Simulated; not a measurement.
Consider the formal hydrolysis of a C–N bond: `CC[NH][GaH2]` + H₂O → ethanol + `[NH2][GaH2]`.

Calculated with an electronic-structure code (gas phase, PBE0-D4/def2-TZVP geometries, no zero-point term in ΔE). CBS: MP2 limit from def2 TZ/QZ plus the TZ coupled-cluster correction, frozen cores. This one scheme is used for every species. Functionals use def2-TZVPP. HSE06 is defined as in plane-wave codes. For Ga outer-core shells are correlated without core-valence functions, which leaves a few kJ/mol of doubt a bond. Scalar relativity is left out up to krypton. Each species was taken in one conformer, which may not be the lowest.

`CC[NH][GaH2]`:

```xyz
12

C     0.635    0.921   -1.304
C    -0.171    0.805   -0.021
N     0.220   -0.319    0.799
Ga   -0.770   -1.777    1.232
H     1.700    1.037   -1.085
H     0.318    1.788   -1.891
H     0.515    0.024   -1.917
H    -1.232    0.695   -0.266
H    -0.086    1.744    0.544
H     1.177   -0.259    1.113
H    -0.076   -2.861    2.115
H    -2.232   -1.798    0.681
```

H₂O:

```xyz
3

O    -0.004   -0.225    0.318
H    -0.647    0.441    0.067
H     0.651   -0.216   -0.384
```

`CCO`:

```xyz
9

C    -0.652    0.375    0.517
C     0.198   -0.116   -0.634
O     1.538   -0.365   -0.260
H    -1.667    0.605    0.181
H    -0.221    1.276    0.958
H    -0.729   -0.385    1.301
H     0.251    0.645   -1.416
H    -0.254   -1.010   -1.085
H     1.536   -1.025    0.438
```

`[NH2][GaH2]`:

```xyz
6

N    -0.183   -0.541   -0.763
Ga    0.165    0.488    0.689
H    -0.854   -1.290   -0.775
H     0.272   -0.431   -1.653
H    -0.642    0.168    1.986
H     1.242    1.605    0.516
```

(1) Is it downhill or uphill in electronic energy at CCSD(T)/CBS, and by how much? (Best estimate.)

(2) What do these levels give: r2SCAN-D4, r2SCANh-D4, B2PLYP, revPBE, BLYP, r2SCANh, HSE06, LC-ωPBE, CCSD/def2-SVP, MP2/def2-TZVPP, CCSD/def2-TZVPP, CCSD/CBS(def2)? (An estimate is asked.)

Largest T1 diagnostic among the species: 0.014.

Answers

(1) The program gave: Uphill: ΔE = +17.9 kJ/mol.

(2) Computed: r2SCAN-D4 10.1, r2SCANh-D4 10.4, B2PLYP 9.7, revPBE 6.7, BLYP 3.6, r2SCANh 8.8, HSE06 9.1, LC-ωPBE 7.2, CCSD/def2-SVP 12.1, MP2/def2-TZVPP 20.2, CCSD/def2-TZVPP 13.6, CCSD/CBS(def2) 15.5 kJ/mol.

In def2-TZVPP, CCSD(T) changes the Hartree–Fock value by +17.6 kJ/mol (the triples alone add +2.3 kJ/mol) and MP2 changes it by +21.9 kJ/mol. Leaving LDA and LC-ωPBE aside and taking each functional with its dispersion term where it has one, the values, not all of them listed here, spread over 9.5 kJ/mol, from ωB97X-V to revPBE-D4. LDA lies +5.4 kJ/mol from PBE without D4. At CCSD(T), def2-SVP lies −4.0 kJ/mol from the extrapolated value and def2-TZVPP −2.0 kJ/mol.

Wall times of runs on species here (3 to 12 atoms): revPBE-D4/def2-TZVPP single point (4 runs), 0.2 to 3.9 s each on 2 to 4 threads; PBE-D4/def2-TZVPP single point (4 runs), 0.25 to 4.8 s each on 2 to 4 threads; r2SCAN-D4/def2-TZVPP single point (4 runs), 0.45 to 7 s each on 2 to 4 threads; LC-wPBE/def2-TZVPP single point (2 runs), 0.45 to 5.5 s each on 4 threads; PBE0-D4/def2-TZVP relaxation (4 runs), 0.8 to 72 s each on 2 to 4 threads; PBE0-D4/def2-TZVP vibrational analysis (4 runs), 0.8 s to 5.7 min each on 2 to 4 threads. They ran on AMD EPYC 9R45 or Intel Xeon at 2.5 GHz (where recorded). Some hosts were shared, and the program was a development build.
